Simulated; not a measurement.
Ideal-gas functions of CH4AlClSi, SMILES `[Cl][Al]1[CH2][SiH2]1` at 298.15 K and 1 bar, from a frequency run at PBE0-D4/def2-TZVP.

Molar mass 106.56 g/mol, point group C1 (symmetry number 1), electronic degeneracy 1, moments of inertia 39.501, 349.251, 379.791 u Å². Harmonic wavenumbers (cm⁻¹, unscaled): 101, 134, 195, 330, 382, 480, 573, 597, 671, 775, 849, 862, 927, 1342, 2196, 2214, 3031, 3150.

Use S(trans) = R[1.5 ln M + 2.5 ln T − 1.1517]; rotational temperatures θ = 24.2544 K / I; S(rot) = R[ln(√π/σ · √(T³/θAθBθC)) + 1.5]; for each mode x = 1.438777 ν̃/T, S = R[x/(eˣ − 1) − ln(1 − e⁻ˣ)] and H = RT x/(eˣ − 1); 1 cm⁻¹ = 0.0119627 kJ/mol; R = 8.31446 J/(mol·K).

Problem. By hand: the entropy, in J/(mol·K).

Solution. Translation 167.1. Rotation: θ = 0.614, 0.0694, 0.0639 K, giving 112.8. Vibration, mode by mode: 14.37, 12.08, 9.12, 5.27, 4.31, 2.97, 2.09, 1.90, 1.43, 0.96, 0.72, 0.68, 0.52, 0.10, 0.00, 0.00, 0.00, 0.00, in all 56.5. Electronic 0.0. Sum 336.4 J/(mol·K).

Problem. By hand: H − E and G − E in kJ/mol, counted from the electronic energy.

Solution. Zero-point energy ½ × 18809 × 0.0119627 = 112.5; thermal vibration 9.6; translation, rotation and pV give 4 RT = 9.9. H − E = 132.0 kJ/mol, and G − E = 132.0 − 298.15 × 336.4/1000 = 31.7 kJ/mol.

Vibration gives 17 % of the entropy, 26.5 J/(mol·K) of it from the modes under 150 cm⁻¹: soft modes count most, and the harmonic formula is weakest for them. The sum counts one conformer and one mirror image; others add a mixing term.

Wall-clock times of runs on this molecule (8 atoms): PBE0-D4/def2-TZVP relaxation, 63 s; PBE0-D4/def2-TZVP vibrational analysis, 2.4 min. They ran on 2 threads of Arm Neoverse V1. The hosts were shared, and the program was a development build.
